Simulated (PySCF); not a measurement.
## Electron correlation in C (carbon, neutral)

[He] 2s2 2p1 3s1, high-spin 3P determinant (an excited configuration). Calculation: PySCF 2.14, in dyall-acv3z; the spin-free X2C one-electron Hamiltonian (Gaussian nucleus). Frozen: nothing; 6 electrons correlated; the 5 highest virtual orbitals of each spin left out.

| level | correlation energy (mhartree) |
| --- | --- |
| CCSD | -133.66 |
| (T) | -2.58 |
| CCSD(T) | -136.24 |

Diagnostics: T1 = 0.013, D1 = 0.0407, largest double amplitude 0.124.

The outer electron is Rydberg-like, and this basis confines it to a smaller radius and binds it less than a complete one would.

Cost of the coupled-cluster step: roughly 19 core-seconds, for 6 correlated electrons.

Iterations:

```
CC2 = 0
CCSD nocc = (np.int64(4), np.int64(2)), nmo = (71, 71)
frozen orbitals [[71, 72, 73, 74, 75], [71, 72, 73, 74, 75]]
max_cycle = 100
direct = 0
conv_tol = 1e-08
conv_tol_normt = 1e-06
diis_space = 8
diis_start_cycle = 0
Init t2, MP2 energy = -0.106591088176563
Init E_corr(UCCSD) = -0.106591088176664
cycle = 1  E_corr(UCCSD) = -0.122614801668388  dE = -0.0160237135  norm(t1,t2) = 0.0581248
cycle = 2  E_corr(UCCSD) = -0.128086272552341  dE = -0.00547147088  norm(t1,t2) = 0.0296998
cycle = 3  E_corr(UCCSD) = -0.133106785047478  dE = -0.0050205125  norm(t1,t2) = 0.0176939
cycle = 4  E_corr(UCCSD) = -0.133238811267915  dE = -0.00013202622  norm(t1,t2) = 0.00820983
cycle = 5  E_corr(UCCSD) = -0.133747625104986  dE = -0.000508813837  norm(t1,t2) = 0.00450447
cycle = 6  E_corr(UCCSD) = -0.133569901397728  dE = 0.000177723707  norm(t1,t2) = 0.00166349
cycle = 7  E_corr(UCCSD) = -0.133630980077161  dE = -6.10786794e-05  norm(t1,t2) = 0.000811116
cycle = 8  E_corr(UCCSD) = -0.133662921803493  dE = -3.19417263e-05  norm(t1,t2) = 0.00217275
cycle = 9  E_corr(UCCSD) = -0.133669312699299  dE = -6.39089581e-06  norm(t1,t2) = 0.000300081
cycle = 10  E_corr(UCCSD) = -0.133659961966796  dE = 9.3507325e-06  norm(t1,t2) = 9.5508e-05
cycle = 11  E_corr(UCCSD) = -0.133660006536821  dE = -4.45700249e-08  norm(t1,t2) = 3.58112e-05
cycle = 12  E_corr(UCCSD) = -0.133660571017104  dE = -5.64480283e-07  norm(t1,t2) = 1.17168e-05
cycle = 13  E_corr(UCCSD) = -0.13366026614482  dE = 3.04872284e-07  norm(t1,t2) = 4.98536e-06
cycle = 14  E_corr(UCCSD) = -0.13366019928272  dE = 6.68621e-08  norm(t1,t2) = 2.08064e-06
cycle = 15  E_corr(UCCSD) = -0.133660286711409  dE = -8.74286895e-08  norm(t1,t2) = 9.7186e-07
cycle = 16  E_corr(UCCSD) = -0.133660304746784  dE = -1.80353746e-08  norm(t1,t2) = 5.17157e-07
cycle = 17  E_corr(UCCSD) = -0.133660317931361  dE = -1.31845776e-08  norm(t1,t2) = 1.49691e-06
cycle = 18  E_corr(UCCSD) = -0.133660312085221  dE = 5.84614049e-09  norm(t1,t2) = 2.18288e-07
UCCSD converged
E(UCCSD) = -37.56997194864311  E_corr = -0.1336603120852209
UCCSD(T) correction = -0.00257538827734283
```
